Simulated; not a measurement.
C₄H₇BS at its PBE0-D4/def2-TZVP geometry, where that method's forces vanish. Total charge 0; spin multiplicity 1. The bonds changed during the relaxation, so this is another structure than the one it started from.

```xyz
13

B    -1.8074   -0.1016   -0.5713
C    -0.2871    0.3906    0.1072
C    -0.7723   -0.8116    0.6279
C    -1.7752   -1.5331    0.4486
S     1.0518    0.4028   -1.0509
C     2.4385    0.6090    0.0783
H    -2.6723    0.6374   -0.1991
H    -1.6466   -0.4261   -1.7120
H    -0.3619    1.2645    0.7495
H    -2.3785   -2.3917    0.6547
H     2.5371   -0.2497    0.7438
H     3.3345    0.6841   -0.5395
H     2.3394    1.5252    0.6628
```

(1) What forces (eV/Å) does r2SCAN-D4/def2-TZVPP give on these atoms in the Gaussian-basis code of the program? (Best estimate.)

Results:

(1) Computed: 
```
B1  -0.147  0.036 -0.122
C2  -0.063  0.121  0.019
C3   0.305  0.011  0.237
C4  -0.323 -0.211 -0.086
S5  -0.006 -0.015 -0.202
C6   0.151  0.031  0.094
H7   0.031 -0.014 -0.005
H8   0.007  0.013  0.032
H9   0.024  0.007  0.015
H10  0.038  0.024  0.009
H11 -0.003  0.010 -0.006
H12 -0.017 -0.001  0.020
H13  0.003 -0.011 -0.003
```

Wall-clock times of runs on this molecule (13 atoms): PBE0-D4/def2-TZVPP single point, 2.2 s; r2SCAN-D4/def2-TZVPP single point, 3 s; PBE0-D4/def2-TZVP relaxation, 27 s; PBE0-D4/def2-TZVP vibrational analysis, 2.4 min. They ran on 4 threads (processor not recorded). The program was a development build.
